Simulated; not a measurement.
Two members of one family (Ln(SMe)3), computed with an electronic-structure code in the gas phase; def2 core potentials for Gd, Tb, no spin–orbit coupling. The two geometries come from different levels. HOMO and LUMO are taken over both spins. With an open 4f shell the SCF may have ended above the lowest state. The structures are stationary points that may keep the symmetry of their start.

First: Gd(SMe)3 (octet, charge 0, PBE-D4/def2-SVP geometry).

Cartesian coordinates in Å:
```
Gd 0.725 -0.461 -0.851
S 1.387 -2.410 0.679
C -0.198 -1.910 1.474
H -0.664 -0.966 1.059
H -0.042 -1.686 2.546
H -0.957 -2.708 1.369
S -0.895 -1.092 -2.711
C -1.145 0.711 -2.992
H -0.509 1.364 -2.338
H -2.195 0.992 -2.783
H -0.902 0.968 -4.041
S 0.165 1.767 0.309
C 1.152 1.408 1.826
H 1.671 0.423 1.782
H 0.487 1.405 2.711
H 1.920 2.196 1.961
```

| level | HOMO (eV) | LUMO (eV) | gap (eV) |
| --- | --- | --- | --- |
| PBE-D4/def2-SVP | -5.25 | -3.65 | 1.60 |
| PBE-D4/def2-TZVP | -5.39 | -3.78 | 1.61 |
| r2SCAN-D4/def2-TZVP | -5.62 | -2.64 | 2.97 |
| PBE0-D4/def2-TZVP | -6.52 | -2.21 | 4.31 |
| LC-ωPBE/def2-TZVP | -9.17 | -0.36 | 8.81 |

Metal–donor distances: 3 × S 2.55 to 2.57 Å, 2 × C 2.89 to 3.08 Å.

Second: Tb(SMe)3 (septet, charge 0, r2SCAN-D4/def2-SVP geometry).

```xyz
16

Tb   -0.513    0.892    0.343
S     1.516    1.803    1.581
C     2.326    0.746    0.319
H     1.630    0.136   -0.322
H     2.972   -0.005    0.795
H     2.925    1.354   -0.374
S    -1.352    2.320   -1.568
C    -2.466    0.919   -1.980
H    -2.391    0.061   -1.272
H    -2.227    0.521   -2.976
H    -3.513    1.254   -1.966
S    -0.837   -1.645    0.192
C     0.304   -2.021    1.587
H     0.713   -1.112    2.067
H     1.148   -2.625    1.221
H    -0.234   -2.597    2.353
```

Q: What does the change do? Estimate second minus first.

A: 
| level | Δ HOMO (eV) | Δ LUMO (eV) | Δ gap (eV) |
| --- | --- | --- | --- |
| PBE-D4/def2-SVP | 0.14 | -0.68 | -0.82 |
| PBE-D4/def2-TZVP | 0.16 | -0.67 | -0.83 |
| r2SCAN-D4/def2-TZVP | 0.32 | -0.94 | -1.26 |
| PBE0-D4/def2-TZVP | -0.09 | -0.01 | 0.08 |
| LC-ωPBE/def2-TZVP | -0.11 | -0.06 | 0.05 |

Metal–donor distances: 3 × S 2.53 to 2.56 Å, 2 × C 2.84 to 3.03 Å.

Wall time of the runs with 16 atoms in the input: PBE-D4/def2-SVP single point (2 runs), 9 to 18 s each; PBE-D4/def2-TZVP single point (3 runs), 19 to 51 s each; LC-wPBE/def2-TZVP single point (2 runs), 23 to 80 s each; r2SCAN-D4/def2-TZVP single point (2 runs), 39 to 87 s each; PBE-D4/def2-SVP relaxation, 81 s; PBE0-D4/def2-TZVP single point (3 runs), 44 s to 5 min each; r2SCAN-D4/def2-SVP relaxation, 18 min. They ran on 4 threads of Arm Neoverse V2 or Intel Xeon 6975P-C. Launch command: `dft run in.yaml --threads 4 --pin off --events-out ev --progress --plain --max-ram 6963MiB`. Each time covers all that its run computed. The hosts were shared, and the program was a development build.
